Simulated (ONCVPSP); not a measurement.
Scattering properties, ONCV potential for Al (Z = 13)

* Element: Al
* Generator: ONCVPSP 4.0.1
* Type: optimised norm-conserving Vanderbilt (ONCV)
* Functional: LDA (Perdew-Zunger)
* Relativity: scalar-relativistic
* Frozen core: [Ne]
* Valence charge: 3
* Reference configuration: 3s1 3p2
* Partial waves: 3s: rc 1.60 bohr, ncon 4, nbas 7, qcut 3.5 1/bohr, 2 projectors, debl 1.5 Ha; 3p: rc 2.65 bohr, ncon 4, nbas 7, qcut 3.2 1/bohr, 3 projectors, debl 1 Ha; d scattering state at 0.03 Ha: rc 2.55 bohr, ncon 4, nbas 7, qcut 4.4 1/bohr, 2 projectors, debl 3.1 Ha
* Local potential: polynomial inside 1.40 bohr (lpopt 5, dvloc0 0 Ha)
* Core correction: polynomial model core, fcfact 0.45

The phase is arctan(r·R′/R) of the radial function R(r), unwrapped; energies in Ha, scanned from -2 to 5 Ha. A pole is an energy at which the radial function vanishes at the test radius. The pseudo phase is shifted by a multiple of π to meet the all-electron one at the reference energy, and phase errors are pseudo minus all-electron; the curves can meet again beyond the range given. Levels narrower than the energy grid can be missing from the lists of poles.

```tsv
channel	radius (bohr)	reference energy (Ha)	poles, all-electron	poles, pseudo	unbroken range about the reference energy with phases within 0.05 rad	phase error 1 Ha above the reference energy (rad)
s	1.62	-0.32	3.36	2.67, 4.62	below 2.6	-0.001
p	2.69	-0.13	0.60, 3.72	0.60, 3.69	below 4.7	+0.000
d	2.58	0.03	1.10, 3.94	1.10, 3.95	the whole range	+0.002
```

Note: no bound ghost flagged; GHOST(+) flagged for s at 80.3 eV.

Phases in the d channel:

| E (Ha) | all-electron | pseudo |
| --- | --- | --- |
| -1.98 | 1.334 | 1.334 |
| -1.80 | 1.320 | 1.320 |
| -1.62 | 1.303 | 1.303 |
| -1.44 | 1.284 | 1.284 |
| -1.26 | 1.260 | 1.260 |
| -1.08 | 1.229 | 1.229 |
| -0.90 | 1.189 | 1.189 |
| -0.72 | 1.135 | 1.135 |
| -0.54 | 1.055 | 1.055 |
| -0.36 | 0.928 | 0.928 |
| -0.18 | 0.701 | 0.701 |
| 0.00 | 0.258 | 0.258 |
| 0.18 | -0.426 | -0.426 |
| 0.36 | -0.951 | -0.951 |
| 0.54 | -1.227 | -1.226 |
| 0.72 | -1.382 | -1.381 |
| 0.90 | -1.484 | -1.483 |
| 1.08 | -1.563 | -1.561 |
| 1.26 | -1.634 | -1.632 |
| 1.44 | -1.710 | -1.707 |
| 1.62 | -1.808 | -1.802 |
| 1.80 | -1.966 | -1.957 |
| 1.98 | -2.313 | -2.291 |
| 2.16 | -3.191 | -3.152 |
| 2.34 | -3.998 | -3.985 |
| 2.52 | -4.305 | -4.301 |
| 2.70 | -4.443 | -4.442 |
| 2.88 | -4.522 | -4.522 |
| 3.06 | -4.575 | -4.575 |
| 3.24 | -4.614 | -4.614 |
| 3.42 | -4.644 | -4.644 |
| 3.60 | -4.670 | -4.670 |
| 3.78 | -4.694 | -4.692 |
| 3.96 | -4.715 | -4.713 |
| 4.14 | -4.737 | -4.734 |
| 4.32 | -4.758 | -4.754 |
| 4.50 | -4.782 | -4.776 |
| 4.68 | -4.810 | -4.800 |
| 4.86 | -4.844 | -4.828 |

Cost: the ONCVPSP run behind this took 4.7 s (wall time) on one thread (processor not recorded).
